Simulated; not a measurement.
Reactions of `C[CH2][Al]([NH2])[NH2]`.

Computed with an electronic-structure code on PBE0-D4/def2-TZVP structures; ΔE is electronic, products minus reactants. CBS: MP2 limit from def2 TZ/QZ plus the TZ coupled-cluster correction, frozen cores. This one scheme is used for every species, atoms too. Functionals use def2-TZVPP. No spin–orbit coupling; open shells (•) take unrestricted orbitals. Spin–orbit coupling would lower the free atoms: a little for Al, C. One conformer a species, not always the lowest.

```tsv
reaction	MP2/CBS(def2) (eV)	B97M-V (eV)	r2SCAN-D4 (eV)	CCSD(T)/CBS(def2) (eV)
`C[CH2][Al]([NH2])[NH2]` + CH₃OH → `C[O][Al]([NH2])[NH2]` + ethane	-1.49	-1.51	-1.49	-1.46
`C[CH2][Al]([NH2])[NH2]` + `[Cl][AlH][Cl]` → `C[CH2][Al]([Cl])[Cl]` + `[NH2][AlH][NH2]`	-0.13	-0.15	-0.13	-0.12
`C[CH2][Al]([NH2])[NH2]` + propane → `C[CH2][Al]([NH2])[CH](C)C` + NH₃	1.16	1.18	1.16	1.15
`C[CH2][Al]([NH2])[NH2]` + H₂O → `C[CH2][Al]([NH2])[OH]` + NH₃	-0.51	-0.57	-0.55	-0.51
`C[CH2][Al]([NH2])[NH2]` → Al• + 2 C• + 9 H• + 2 N•	53.53	53.01	52.86	53.03
`C[CH2][Al]([NH2])[NH2]` + H₂ → `[CH3][Al]([NH2])[NH2]` + CH₄	-0.87	-1.00	-0.92	-0.89
`C[CH2][Al]([NH2])[NH2]` + silanol → `[NH2][Al]([NH2])[O][SiH3]` + ethane	-1.84	-1.87	-1.83	-1.82
```

Largest T1 diagnostic: 0.018, for Al•.

Wall times of runs on species here: PBE0-D4/def2-TZVP vibrational analysis (16 runs), 0.15 s to 3.2 min each. They ran on 2 to 4 threads of various AMD EPYC, Arm Neoverse and Intel Xeon processors (where recorded). Some shared hosts; development build.
